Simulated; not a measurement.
The nuclear charge of the mendelevium ion Md+ is varied continuously with 100 electrons held in [Rn] 5f13 7s1. Method: Dirac Kohn-Sham, PBE, spin-unpolarised, spherical densities, finite nucleus; open shells fill j = l - 1/2 first; Fermi nuclear charge, rms radius 5.89 fm (estimated from 0.836 A^(1/3) + 0.57 fm); computed with a radial shooting solver on a logarithmic mesh with Libxc functionals. By the Hellmann-Feynman theorem dE/dZ = E(electron-nucleus)/Z, the electronic potential at the nucleus (averaged over a nucleus of fixed radius).

| Z | E (hartree) | E(electron-nucleus)/Z (hartree) | HOMO | e(HOMO) (eV) | <r> HOMO (bohr) |
|---|---|---|---|---|---|
| 100.1 | -34973.2599 | -922.672 | 5f7/2 | -0.612 | 1.245 |
| 100.2 | -35065.6166 | -924.461 | 5f7/2 | -1.563 | 1.220 |
| 100.3 | -35158.1521 | -926.250 | 5f7/2 | -2.596 | 1.200 |
| 100.4 | -35250.8667 | -928.041 | 5f7/2 | -3.691 | 1.184 |
| 100.5 | -35343.7605 | -929.835 | 5f7/2 | -4.837 | 1.169 |
| 100.6 | -35436.8337 | -931.630 | 5f7/2 | -6.028 | 1.156 |
| 100.7 | -35530.0866 | -933.428 | 5f7/2 | -7.259 | 1.144 |
| 100.8 | -35623.5194 | -935.229 | 7s1/2 | -8.187 | 3.574 |
| 100.9 | -35717.1325 | -937.032 | 7s1/2 | -8.920 | 3.516 |
| 101 | -35810.9260 | -938.839 | 7s1/2 | -9.669 | 3.461 |
| 101.1 | -35904.9003 | -940.648 | 7s1/2 | -10.435 | 3.408 |
| 101.2 | -35999.0557 | -942.460 | 7s1/2 | -11.217 | 3.359 |
| 101.3 | -36093.3925 | -944.276 | 7s1/2 | -12.013 | 3.312 |
| 101.4 | -36187.9110 | -946.094 | 7s1/2 | -12.825 | 3.267 |
| 101.5 | -36282.6114 | -947.916 | 7s1/2 | -13.650 | 3.224 |
| 101.6 | -36377.4943 | -949.741 | 7s1/2 | -14.490 | 3.183 |
| 101.7 | -36472.5597 | -951.569 | 7s1/2 | -15.344 | 3.144 |
| 101.8 | -36567.8082 | -953.401 | 7s1/2 | -16.211 | 3.106 |
| 101.9 | -36663.2401 | -955.236 | 7s1/2 | -17.091 | 3.070 |
| 102 | -36758.8556 | -957.074 | 7s1/2 | -17.984 | 3.035 |

The central difference of E at Z = 101 is -938.839 hartree, to compare with the third column; the second derivative is -18.1 hartree. No converged solution with all levels bound was reached at Z = 100.

Time and hardware: 21 timed runs behind this (1 unconverged or failed) lasted 0.18 to 1.9 s of wall time each (median 0.19 s), on one thread (processor not recorded).
